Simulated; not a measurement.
Species: Pb X. Configuration: [Xe] 4f14 5d5.

All-electron calculation, Dirac Kohn-Sham, PBE, spin-unpolarised, spherical densities, point nucleus; open shells fill j = l - 1/2 first. Program: a radial shooting solver on a logarithmic mesh with Libxc functionals.

Energy parts (hartree):
part                       energy
total                 -20906.0679
kinetic                24349.4882
electron-nucleus      -52541.4314
Hartree                 7670.9390
exchange-correlation    -385.0637

Orbitals (lengths in bohr, moments of r in powers of bohr; <r^-3> diverges for s and p1/2; r(max) is where P^2 peaks; r(90%) holds 90 % of the orbital's charge):
| orbital | occ. | eigenvalue (hartree) | r(90%) | <r^2> | <r^-3> | r(max) |
|---|---|---|---|---|---|---|
| 1s1/2 | 2 | -3238.643 | 0.0294 | 0.0003571 | - | 0.009835 |
| 2s1/2 | 2 | -583.1682 | 0.105 | 0.005361 | - | 0.05736 |
| 2p1/2 | 2 | -560.1660 | 0.0918 | 0.003774 | - | 0.04198 |
| 2p3/2 | 4 | -479.6849 | 0.104 | 0.004956 | 23390 | 0.04970 |
| 3s1/2 | 2 | -144.0147 | 0.256 | 0.03474 | - | 0.1614 |
| 3p1/2 | 2 | -133.6553 | 0.248 | 0.03158 | - | 0.1504 |
| 3p3/2 | 4 | -115.6934 | 0.270 | 0.03791 | 5524 | 0.1660 |
| 3d3/2 | 4 | -98.70771 | 0.244 | 0.02891 | 969.7 | 0.1289 |
| 3d5/2 | 6 | -94.88562 | 0.251 | 0.03063 | 791.5 | 0.1331 |
| 4s1/2 | 2 | -36.68701 | 0.551 | 0.1665 | - | 0.3626 |
| 4p1/2 | 2 | -32.20441 | 0.559 | 0.1689 | - | 0.3602 |
| 4p3/2 | 4 | -27.80202 | 0.608 | 0.2000 | 1360 | 0.3918 |
| 4d3/2 | 4 | -20.51052 | 0.631 | 0.2076 | 216.9 | 0.3829 |
| 4d5/2 | 6 | -19.68791 | 0.647 | 0.2182 | 172.9 | 0.3925 |
| 4f5/2 | 6 | -10.24246 | 0.710 | 0.2394 | 38.19 | 0.3471 |
| 4f7/2 | 8 | -10.05585 | 0.719 | 0.2459 | 36.20 | 0.3515 |
| 5s1/2 | 2 | -10.38645 | 1.18 | 0.7826 | - | 0.7841 |
| 5p1/2 | 2 | -8.81371 | 1.26 | 0.8769 | - | 0.8189 |
| 5p3/2 | 4 | -7.91827 | 1.37 | 1.031 | 277.3 | 0.8896 |
| 5d3/2 | 4 | -5.60955 | 1.60 | 1.379 | 35.12 | 0.9979 |
| 5d5/2 | 1 | -5.47768 | 1.64 | 1.441 | 28.03 | 1.021 |

The highest occupied level is 5d5/2 at -149.06 eV. For comparison, the ionisation energy in NIST's Atomic Spectra Database is 158 eV (theoretical). In exact Kohn-Sham theory the highest level is minus the ionisation energy, but local and semilocal functionals leave it too shallow, through self-interaction and a potential that decays too fast; potentials with the right tail come closer.

Beside tabulated values, note that spin-unpolarised runs miss the spin-polarisation part of the exchange energy of open shells.

Cost: the calculation behind this needed 0.14 s of wall time on one thread (processor not recorded).
